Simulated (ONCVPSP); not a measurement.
Building the ONCV potential for curium (PBE, scalar-relativistic).

ONCVPSP 4.0.1 input, shortened (lines: element, Z, core and valence counts, functional; n l f; lmax; l rc ep ncon nbas qcut; lloc lpopt rc5 dvloc0; l nproj debl; icmod fcfact rcfact), PBE, scalar-relativistic:

```
  Cm 96.00   13    4        4      upf
    1    0    2.00
    2    0    2.00
    2    1    6.00
    3    0    2.00
    3    1    6.00
    3    2   10.00
    4    0    2.00
    4    1    6.00
    4    2   10.00
    4    3   14.00
    5    0    2.00
    5    1    6.00
    5    2   10.00
    5    3    8.00
    6    0    2.00
    6    1    6.00
    7    0    2.00
    3
    0    2.05    0.00    4    7    6.20
    1    2.40    0.00    5   10    5.10
    2    2.10    0.36    5   10    5.40
    3    1.20    0.00    3    6    8.00
    4    4    0.80    2.00
    0    3    0.50
    1    3    1.50
    2    2    0.50
    3    2    1.10
    1    0.45    0.00
```

In the d channel the program set the typed energies aside and used 0.050, 0.550 Ha.

All-electron outer shells of the reference configuration (PBE, scalar-relativistic, ld1.x):

```tsv
shell	level (eV)	outermost node (bohr)	outermost maximum (bohr)
6s	-52.63	0.72	1.23
6p	-23.31	0.82	1.51
7s	-3.91	1.62	3.40
5f	-3.06	0.40	0.93
```

**Question.** What does a ghost test show?

**Answer.** Ghosts flagged at negative energy: s at -417.6 eV, p at -45.1 eV, d at -15.4 eV; GHOST(+) flagged for s at 446.3 eV. A true bound ghost makes a file unfit for plane-wave use.

Its largest configuration-test error is +11 meV (5f7 6s2 6p6 6d1 7s2). 2 of 4 tests not solved or not reliable.

The ONCVPSP run behind this needed 8 s of wall time on one thread (processor not recorded).
